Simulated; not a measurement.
All-electron atom: Cr II in [Ne] 3s1 3p6 3d5 4d1 (not the ground configuration).

All-electron calculation, scalar-relativistic Kohn-Sham, exchange-only r2SCAN, spin-polarised, spherical densities, finite nucleus; open shells are filled with parallel spins first; meta-GGA in the generalised Kohn-Sham scheme; Fermi nuclear charge, rms radius 3.6452 fm. Program: a radial shooting solver on a logarithmic mesh with Libxc functionals.

Energy parts (eV):
| part | energy |
|---|---|
| total | -28484.681 |
| kinetic | 28797.121 |
| electron-nucleus | -67672.820 |
| Hartree | 11685.598 |
| exchange | -1294.580 |

Orbitals (lengths in bohr, moments of r in powers of bohr):
orbital	occ.	eigenvalue (eV)	<1/r>	<r>	<r^2>
1s up	1	-5923.298	23.88	0.06355	0.005434
1s down	1	-5922.799	23.88	0.06356	0.005434
2s up	1	-693.8424	5.067	0.2926	0.1013
2s down	1	-690.6579	5.080	0.2918	0.1006
2p up	3	-584.3212	4.952	0.2599	0.08321
2p down	3	-581.6756	4.964	0.2590	0.08248
3s up	1	-96.7072	1.579	0.8924	0.9170
3s down	0	-86.1168	1.552	0.9058	0.9467
3p up	3	-66.4066	1.446	0.9473	1.053
3p down	3	-56.1722	1.416	0.9674	1.103
3d up	5	-20.1456	1.117	1.173	1.755
3d down	0	-10.9852	1.036	1.323	2.334
4d up	1	-3.7608	0.2175	5.817	38.62

The highest occupied level is 4d up at -3.761 eV. The configuration is held as typed, so some empty levels lie below it. Summed over all electrons, <r^2> = 55.49 bohr^2, which gives a Langevin (diamagnetic) susceptibility term of -44 x 10^-6 cm^3/mol. The density falls to 0.001 e/bohr^3 at r = 3.86 bohr. Spin moment in Bohr magnetons: 7. The spin density at the nucleus is 65.88 e/bohr^3 (1s 1.03, 2s -2.19, 3s 67.04).

The run behind this took 0.17 s on one thread (processor not recorded).
